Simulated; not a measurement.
Series SnHMe2X: binding per atom (eV) at several levels, gas phase, relaxed structures. Core potentials for I, Sn in the def2 sets, no spin–orbit coupling. Binding counts from free atoms in the multiplicity of their measured ground term, without zero-point energy. A dash marks a value that wasn't run or was left out as unsound. The structures are stationary points that may keep the symmetry of their start.

| species | state | geometry | HF/STO-3G | PBE-D4/def2-SVP | PBE0-D4/def2-SVP | PBE0-D4/def2-TZVP | PBE0-D4/def2-TZVPD |
| --- | --- | --- | --- | --- | --- | --- | --- |
| SnHMe2I (C2H7ISn) | singlet | r2SCAN-D4/def2-SVP | – | 3.40 | 3.38 | 3.38 | 3.38 |
| SnHMe2F (C2H7FSn) | singlet | PBE0-D4/def2-SVP | 3.47 | 3.59 | 3.54 | 3.55 | 3.55 |
| SnHMe2Cl (C2H7ClSn) | singlet | PBE-D4/def2-SVP | 3.63 | 3.49 | 3.46 | 3.46 | 3.46 |
| SnHMe2(SiH3) (C2H10SiSn) | singlet | PBE-D4/def2-SVP | 3.59 | 3.33 | 3.32 | 3.32 | 3.32 |
| SnHMe2Et (C4H12Sn) | singlet | r2SCAN-D4/def2-SVP | – | 3.75 | 3.72 | 3.71 | 3.71 |
| SnHMe2(OAc) (C4H10O2Sn) | singlet | PBE-D4/def2-SVP | 3.55 | 4.10 | 4.02 | 3.99 | 3.99 |
| SnHMe2(nBu) (C6H16Sn) | singlet | r2SCAN-D4/def2-SVP | 3.85 | 3.91 | 3.88 | 3.86 | 3.86 |
| SnHMe2(OSiMe3) (C5H16OSiSn) | singlet | PBE-D4/def2-SVP | 3.73 | 3.89 | 3.86 | 3.85 | – |

(1) Estimate the column for PBE-D4/def2-TZVPD.

(1) SnHMe2I (C2H7ISn) 3.41; SnHMe2F (C2H7FSn) 3.60; SnHMe2Cl (C2H7ClSn) 3.49; SnHMe2(SiH3) (C2H10SiSn) 3.34; SnHMe2Et (C4H12Sn) 3.74; SnHMe2(OAc) (C4H10O2Sn) 4.07; SnHMe2(nBu) (C6H16Sn) 3.89.

Timing: 83 timed runs behind this (inputs of 11 to 24 atoms) took 0.25 s to 2 min of wall time each (median 9.5 s), on 2 to 4 threads of various AMD EPYC, Arm Neoverse and Intel Xeon processors, plus one NVIDIA H100 GPU for 18 of the runs. The hosts and some GPUs were shared, so the times are rough. The program was a development build.
